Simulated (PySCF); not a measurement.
**The first ionisation energy along the 6p block**

Calculated with PySCF 2.14 from differences of total energies of unrestricted determinants, without spin-orbit coupling. Values in eV. The last column holds reference values (NIST; (s) semi-empirical, (t) theoretical, else measured). Unmarked ones compare directly (S terms, centres of terms, or small fine structure); those marked * lie between the lowest fine-structure levels and include a spin-orbit shift.

| element | configurations | UHF | MP2 (valence) | SCS-MP2 (valence) | CCSD (valence) | CCSD(T) (valence) | TPSS | reference |
| --- | --- | --- | --- | --- | --- | --- | --- | --- |
| Pb (def2-TZVP with the def2 core potential (60 electrons), ECP) | [Xe] 4f14 5d10 6s2 6p2 → [Xe] 4f14 5d10 6s2 6p1 | 6.569 | 6.823 | 6.762 | 6.858 | 6.875 | 6.921 | 7.417 * |
| Po (def2-TZVP with the def2 core potential (60 electrons), ECP) | [Xe] 4f14 5d10 6s2 6p4 → [Xe] 4f14 5d10 6s2 6p3 | 7.259 | 7.865 | 7.922 | 7.984 | 8.010 | 8.278 | 8.418 * |
| At (def2-TZVP with the def2 core potential (60 electrons), ECP) | [Xe] 4f14 5d10 6s2 6p5 → [Xe] 4f14 5d10 6s2 6p4 | 8.977 | 9.652 | 9.656 | 9.686 | 9.717 | 9.949 | 9.318 * |
| Rn (def2-TZVP with the def2 core potential (60 electrons), ECP) | [Rn] → [Xe] 4f14 5d10 6s2 6p5 | 10.763 | 11.495 | 11.438 | 11.430 | 11.464 | 11.637 | 10.748 * |

For Pb, Po, At a determinant mixes LS terms or the coupling is close to jj, so these rows are model values.

"Valence" correlates the outer s and p shells and, in groups 3 to 12 and the f block, the outer d or f shell, open or full, or the next shell where the ion has no valence electron left; the wider scheme adds the next inner shell.
